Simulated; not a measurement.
Species: the lutetium ion Lu3+. Configuration: [Kr] 4d10 4f14 5s2 5p5.75 5f0.25 (fractional occupations, a model configuration). Method: scalar-relativistic Kohn-Sham, LDA (Slater exchange, Perdew-Zunger correlation), spin-polarised, spherical densities, point nucleus; open shells are filled with parallel spins first (spin-orbit coupling, left out, can overturn this in heavy ions); computed with a radial shooting solver on a logarithmic mesh with Libxc functionals.

Local quantities along the radius. ELF = 1/(1 + alpha^2) is the electron localisation function; alpha = (tau - tau_W)/tau_unif compares the Pauli kinetic energy density with that of the uniform gas (summed over spins). tau is taken from the large components.

```
   r/bohr * ELF (the largest magnitude, 0.999, reaches the edge; | marks zero)
 0.001136 |                                                      *
 0.001565 |                                                      *
 0.002155 |                                                      *
 0.002944 |                                                      *
 0.004054 |                                                      *
 0.005582 |                                                      *
 0.007626 |                                                     *
   0.0105 |                                                    *
  0.01446 |                                               *
  0.01976 |                              *
  0.02721 |                 *
  0.03747 |                         *
  0.05119 |                                      *
   0.0705 |                                     *
  0.09709 |                    *
   0.1326 |                          *
   0.1827 |                                       *
   0.2515 |                      *
   0.3436 |                  *
   0.4732 |                                      *
   0.6465 |                              *
   0.8903 |                  *
    1.226 |                            *
    1.675 |                            *
    2.307 |      *
    3.177 *
     4.34 *
    5.977 *
    8.231 *
    11.24 *
```

On this mesh the ELF has minima near r = 0.027, 0.11, 0.29, 0.89 bohr, which separate the shells, and maxima near 0.060 (0.74), 0.18 (0.73), 0.47 (0.71), 1.4 (0.58).

Time and hardware: the run behind this took 0.3 s of wall time on one thread of Arm Neoverse V2. The host was shared with other jobs, which can slow a run.
